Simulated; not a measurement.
Input file for the program: R-CCSD(T)/cc-pVDZ on BH5O (SMILES B.O), a point of a bond scan (R = 1.199 Å).

Input:
```yaml
crystal:
  periodic: [false, false, false]
  atoms:
    - {symbol: B, position_ang: [0.87513279, 0.07069672, 0.37828373]}
    - {symbol: H, position_ang: [1.25509295, -1.06674942, 0.38230650]}
    - {symbol: H, position_ang: [1.39181257, 0.79226646, -0.43629301]}
    - {symbol: H, position_ang: [0.66168382, 0.56389214, 1.45036929]}
    - {symbol: O, position_ang: [-0.73148871, -0.11392393, -0.23247977]}
    - {symbol: H, position_ang: [-0.68942515, -0.48883268, -1.12209752]}
    - {symbol: H, position_ang: [-1.14291849, 0.75733131, -0.30586579]}
basis:
  gaussian:
    orbitals: cc-pVDZ
    pivot_positions_ang: [[0.87513279, 0.07069672, 0.37828373], [1.25509295, -1.06674942, 0.38230650], [1.39181257, 0.79226646, -0.43629301], [0.66168382, 0.56389214, 1.45036929], [-0.73148871, -0.11392393, -0.23247977], [-0.68942515, -0.48883268, -1.12209752], [-1.14291849, 0.75733131, -0.30586579]]
magnetization: {spin_polarized: false}
correlation: {method: ccsd_t, electrons: outside_noble_gas}
scf: {lower_state_search: off}
output: {orbitals: {seedname: ./end}}
```

### Question
What total energy does the run end on?

### Answer
-102.7801 hartree (reference determinant -102.4322, T1 diagnostic 0.009).
